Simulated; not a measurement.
Species: Ts. Configuration: [Rn] 5f14 6d10 7s2 7p5 (a chosen configuration; the ground configuration is not known).

Calculated with a radial shooting solver on a logarithmic mesh with Libxc functionals: scalar-relativistic Kohn-Sham, BP86, spin-polarised, spherical densities, finite nucleus; open shells are filled with parallel spins first (spin-orbit coupling, left out, can overturn this in heavy ions); Fermi nuclear charge, rms radius 6.13 fm (estimated from 0.836 A^(1/3) + 0.57 fm).

Energy parts (hartree):
total: -52892.8078
kinetic: 73101.5117
electron-nucleus: -143713.4820
Hartree: 18466.7316
exchange-correlation: -747.5691

Orbitals (lengths in bohr, moments of r in powers of bohr; <r^-3> diverges for s and p1/2; r(max) is where P^2 peaks; r(90%) holds 90 % of the orbital's charge):
| orbital | occ. | eigenvalue (hartree) | r(90%) | <r^-3> | r(max) |
|---|---|---|---|---|---|
| 1s up | 1 | -7985.415 | 0.0173 | - | 0.004617 |
| 1s down | 1 | -7985.414 | 0.0173 | - | 0.004617 |
| 2s up | 1 | -1663.927 | 0.0601 | - | 0.03127 |
| 2s down | 1 | -1663.926 | 0.0601 | - | 0.03127 |
| 2p up | 3 | -1206.299 | 0.0647 | 144500 | 0.02996 |
| 2p down | 3 | -1206.299 | 0.0647 | 144500 | 0.02996 |
| 3s up | 1 | -451.2479 | 0.147 | - | 0.09150 |
| 3s down | 1 | -451.2477 | 0.147 | - | 0.09150 |
| 3p up | 3 | -329.9595 | 0.166 | 38810 | 0.1018 |
| 3p down | 3 | -329.9593 | 0.166 | 38810 | 0.1018 |
| 3d up | 5 | -263.2174 | 0.159 | 3164 | 0.08482 |
| 3d down | 5 | -263.2172 | 0.159 | 3164 | 0.08482 |
| 4s up | 1 | -132.2544 | 0.303 | - | 0.2033 |
| 4s down | 1 | -132.2540 | 0.303 | - | 0.2033 |
| 4p up | 3 | -93.10088 | 0.348 | 11490 | 0.2318 |
| 4p down | 3 | -93.10057 | 0.348 | 11490 | 0.2318 |
| 4d up | 5 | -67.76880 | 0.367 | 889.0 | 0.2351 |
| 4d down | 5 | -67.76847 | 0.367 | 889.0 | 0.2351 |
| 4f up | 7 | -45.16139 | 0.358 | 208.6 | 0.1973 |
| 4f down | 7 | -45.16108 | 0.358 | 208.6 | 0.1973 |
| 5s up | 1 | -36.20797 | 0.582 | - | 0.4030 |
| 5s down | 1 | -36.20738 | 0.582 | - | 0.4030 |
| 5p up | 3 | -23.02191 | 0.685 | 3399 | 0.4683 |
| 5p down | 3 | -23.02138 | 0.685 | 3399 | 0.4683 |
| 5d up | 5 | -13.62615 | 0.780 | 236.2 | 0.5136 |
| 5d down | 5 | -13.62550 | 0.780 | 236.3 | 0.5136 |
| 5f up | 7 | -5.15559 | 0.930 | 43.10 | 0.5554 |
| 5f down | 7 | -5.15471 | 0.930 | 43.10 | 0.5554 |
| 6s up | 1 | -7.57942 | 1.15 | - | 0.7830 |
| 6s down | 1 | -7.57795 | 1.15 | - | 0.7830 |
| 6p up | 3 | -3.79350 | 1.45 | 770.4 | 0.9536 |
| 6p down | 3 | -3.79215 | 1.45 | 770.5 | 0.9537 |
| 6d up | 5 | -1.15139 | 1.97 | 37.21 | 1.180 |
| 6d down | 5 | -1.14732 | 1.97 | 37.39 | 1.179 |
| 7s up | 1 | -0.91336 | 2.68 | - | 1.676 |
| 7s down | 1 | -0.90078 | 2.67 | - | 1.671 |
| 7p up | 3 | -0.24002 | 4.21 | 78.66 | 2.374 |
| 7p down | 2 | -0.22139 | 4.26 | 78.47 | 2.369 |

The highest occupied level is 7p down at -6.024 eV. The electron density at the nucleus is 6.521e+07 e/bohr^3 (large components only). The spin density at the nucleus is -61.80 e/bohr^3 (1s -2.43, 2s 1.18, 3s 0.76, 4s 0.20, 5s 0.59, 6s 0.06, 7s -62.15). Spin moment in Bohr magnetons: 1. Summed over all electrons, <r^2> = 97.32 bohr^2, which gives a Langevin (diamagnetic) susceptibility term of -77.1 x 10^-6 cm^3/mol. The density falls to 0.001 e/bohr^3 at r = 4.85 bohr.

Run time: the run behind this took 0.41 s of wall time on one thread (processor not recorded).
